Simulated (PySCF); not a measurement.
# C7H13NO: core ionisation energies

Species: C₇H₁₃NO.
Cartesian coordinates in Å at the PBE0-D3(BJ)/def2-SVP level; atoms count from 1:
```
atom  x, y, z in Å
C1    -3.5760   -0.1941   -0.4185
C2    -2.4706   -1.1978   -0.3943
C3    -1.3211   -1.1236    0.2900
C4    -0.8671    0.0029    1.1695
C5     0.0671    0.9845    0.4528
N6     1.2287    0.3578   -0.1261
C7     2.4507    0.3917    0.4785
C8     3.5361   -0.3700   -0.2512
O9     2.6526    0.9949    1.5138
H10   -4.5343   -0.6567   -0.1295
H11   -3.7203    0.2057   -1.4365
H12   -3.3948    0.6575    0.2516
H13   -2.6334   -2.0928   -1.0074
H14   -0.6187   -1.9588    0.1840
H15   -0.3318   -0.4041    2.0429
H16   -1.7265    0.5696    1.5612
H17   -0.4896    1.5151   -0.3377
H18    0.4422    1.7305    1.1678
H19    1.1094   -0.2014   -0.9601
H20    4.4683   -0.2827    0.3180
H21    3.6877    0.0377   -1.2626
H22    3.2709   -1.4339   -0.3529
```

Theory: PySCF, delta-SCF UKS SCAN, pcX-2 on the ionised atom, pcseg-1 elsewhere, spin-free X2C. Binding energies are ΔSCF values: E(core-ionised, relaxed orbitals) − E(ground state) at a fixed geometry, referred to the vacuum level.

Give the core binding energies atom by atom.

```csv
atom(s),bonded to,level,binding energy (eV),above the level's lowest (eV),count
C1,C and 3 H,C 1s,290.85,+0.69,1
C2,"C (double bond), C and H",C 1s,290.26,+0.10,1
C3,"C (double bond), C and H",C 1s,290.16,0.00,1
C4,2 C and 2 H,C 1s,290.58,+0.42,1
C5,"N, C and 2 H",C 1s,291.48,+1.32,1
N6,2 C and H,N 1s,405.47,0.00,1
C7,"O (double bond), N and C",C 1s,293.35,+3.19,1
C8,C and 3 H,C 1s,290.96,+0.80,1
O9,C (double bond),O 1s,536.58,0.00,1
```

The listed C 1s values span 3.19 eV, from C3 (bonded to C (double bond), C and H) to C7 (bonded to O (double bond), N and C). The widest gap between neighbouring values is 1.87 eV, between 291.48 and 293.35 eV. Summing the Pauling electronegativity differences to the bonded atoms, each weighted by its formal bond order, gives -0.35 for the lowest site and +2.27 for the highest; no listed site has a larger sum than the highest. The smallest sum, -1.05, belongs to C1, 0.69 eV above the lowest.

Which photon wavelength matches the O 1s of O9 threshold?

λ = hc/E = 12398.42 eV Å / 536.58 eV = 23.106 Å.

Geometry: PBE0-D3(BJ)/def2-SVP, one conformer, isolated molecule.

The PySCF run behind this (22 atoms in its input) needed 4 min of wall time on one thread (processor not recorded).
